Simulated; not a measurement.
Reactions of CH₆BClSi, SMILES `CB([SiH3])Cl`.

Computed with an electronic-structure code on PBE0-D4/def2-TZVP structures; ΔE is electronic, products minus reactants. CCSD(T)/CBS is the MP2 limit (def2-TZVPP, def2-QZVPP) plus CCSD(T) − MP2 in def2-TZVPP, frozen cores. This one scheme is used for every species. Functionals use def2-TZVPP. For Ge outer-core shells are correlated without core-valence functions, which leaves a few kJ/mol of doubt a bond. Scalar relativity is left out up to krypton. Each species was taken in one conformer, which may not be the lowest.

| reaction | CCSD(T)/CBS(def2) (eV) |
| --- | --- |
| `CB([SiH3])Cl` + `[SH][GeH2][Cl]` → `C[S][GeH2][Cl]` + `[SiH3]BCl` | 0.65 |
| `CB([SiH3])Cl` + `C=C[SiH3]` → `C=C([SiH3])[SiH3]` + `CBCl` | ? |
| `CB([SiH3])Cl` + `CC(=O)O[SiH2]F` → `CB(Cl)OC(C)=O` + `F[SiH2][SiH3]` | -0.14 |
| `CB([SiH3])Cl` + `O[Si]O` → `O[Si]O[SiH3]` + `CBCl` | -1.20 |

Problem. Fill in the missing values. (An estimate is asked.)

Solution. Computed: `CB([SiH3])Cl` + `C=C[SiH3]` → `C=C([SiH3])[SiH3]` + `CBCl`: -0.25 eV.

Largest T1 diagnostic: 0.015, for `O[Si]O`.

Wall times of runs on species here: PBE0-D4/def2-TZVP vibrational analysis (10 runs), 16 s to 7.9 min each. They ran on 2 to 4 threads of AMD EPYC 7R13 or Arm Neoverse N1 (where recorded). Some shared hosts; development build.
